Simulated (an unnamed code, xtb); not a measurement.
PBE against PBE0 for C2H9NSi (SMILES CN(C)[SiH3]), multiplicity 1. Each level is taken at its own relaxed geometries (xtb for GFN2-xTB; the unnamed code for the rest; where no basis is named, def2-TZVP; DFT functionals carry a dispersion term only where D3 is named).

The structure compared is the lowest at PBE0 among those that both levels reach and that pass the checks made (modes over 15 cm⁻¹, clear bonding, no singlet with degenerate open orbitals and, where defined, T1 under 0.022 for singlets or 0.03 for open shells and <S²> within 0.1 of the pure value). Its geometry at PBE0:

```xyz
13

C     -0.3598     1.3896     0.3278
N     -0.0503     0.0785    -0.1877
C     -1.2066    -0.7686    -0.3485
Si     1.5226    -0.5919    -0.0176
H     -1.0792     1.8983    -0.3263
H     -0.7973     1.3581     1.3375
H      0.5409     2.0060     0.3718
H     -1.9394    -0.2942    -1.0133
H     -0.9223    -1.7232    -0.7968
H     -1.7150    -0.9809     0.6045
H      1.8435    -1.1424     1.3374
H      1.6513    -1.7111    -0.9880
H      2.5116     0.4816    -0.3009
```
Charge 0, spin multiplicity 1.

```tsv
quantity	GFN2-xTB	PBE	PBE0	PBE − PBE0
lost C–N, N–Si, C–H, C–H …; formed C–C, N–H, N–H, N–H … (bonds: 1 C–C, 3 C–H, 1 C–N, 1 C–Si, 3 H–N, 3 H–Si) (C1) above CN(C)[SiH3] (Cs) (kcal/mol)	87.4	57.2	59.9	-2.7
mean C–H bond (Å)	1.093	1.105	1.097	+0.008
mean N–C bond (Å)	1.440	1.454	1.442	+0.011
mean N–Si bond (Å)	1.719	1.734	1.718	+0.015
mean Si–H bond (Å)	1.466	1.500	1.490	+0.009
highest mode (cm⁻¹)	3034	3029	3113	-84
harmonic zero-point energy (kcal/mol)	65.43	65.08	67.21	-2.13
```

Energy differences are electronic, without zero-point terms. The ab initio and DFT runs are restricted. Only some starts were tried; other isomers or loose complexes may lie lower. Modes are matched by rank, not by symmetry. 

PBE0 is itself an approximate functional, so these are differences between two approximations. Differences are taken before rounding.
Bonds are judged by distance (1.2 times the sum of covalent radii, 1.32 for bridging hydrogen, 1.5 where pieces are held stiffly; atoms across a flat four-ring of two O, N, S or halogen bridges, and doubly bridged s-block atoms, are not joined).
